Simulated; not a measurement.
The numbers below are computed, except where a source is named.
Radius at which the density falls to 0.001 e/bohr^3 (bohr) across the periodic table, ions of charge +2 in their NIST ground configurations, period by period with the f blocks last; some elements are not shown. Level of theory: scalar-relativistic Kohn-Sham, PBE, spin-polarised, spherical densities, finite nucleus; open shells are filled with parallel spins first (spin-orbit coupling, left out, can overturn this in heavy ions); Fermi nuclear charge, rms radius of each element as measured or else 0.836 A^(1/3) + 0.57 fm (a radial shooting solver on a logarithmic mesh with Libxc functionals).

Be 1.47  B 2.85  C 2.79  N 2.68  O 2.56  F 2.45  Ne 2.37
Mg 2.21  Al 3.36  Si 3.43  P 3.45  S 3.38  Cl 3.27  Ar 3.18
K 3.09  Ca 2.99  Sc 3.10  Ti 3.14  V 3.13  Cr 3.10  Mn 3.05  Fe 3.04  Co 3.01  Ni 2.97  Cu 2.93  Zn 2.89  Ga 3.29  Ge 3.41  As 3.56  Se 3.57  Br 3.52  Kr 3.47
Rb 3.41  Sr 3.33  Zr 3.63  Nb 3.62  Mo 3.57  Tc 3.51  Ru 3.47  Rh 3.42  Pd 3.36  Ag 3.30  Cd 3.24  In 3.56  Sn 3.69  Sb 3.87  Te 3.91  I 3.89  Xe 3.86
Cs 3.81  Ba 3.74  Lu 4.04  Hf 3.70  Ta 3.73  W 3.71  Re 3.67  Os 3.65  Ir 3.61  Pt 3.56  Au 3.51  Hg 3.45  Tl 3.61  Pb 3.68  Bi 3.92  Po 4.01  At 4.01  Rn 4.01
Fr 3.97  Ra 3.92  Lr 4.01  Rf 4.25  Db 4.08  Sg 4.05  Bh 4.00  Hs 3.95
La 3.92  Ce 3.68  Pr 3.64  Nd 3.59  Pm 3.55  Sm 3.52  Eu 3.48  Gd 3.68  Tb 3.43  Dy 3.40  Ho 3.37  Er 3.35  Tm 3.32  Yb 3.30
Ac 4.53  Th 4.13  Pa 4.08  U 3.83  Np 3.78  Pu 3.73  Am 3.68  Cm 3.65  Bk 3.61  Cf 3.57  Es 3.53  Fm 3.50  Md 3.46  No 3.43

Timing: 103 timed runs behind this needed 0.05 to 2.7 s of wall time each (median 0.22 s), on one thread (processor not recorded).
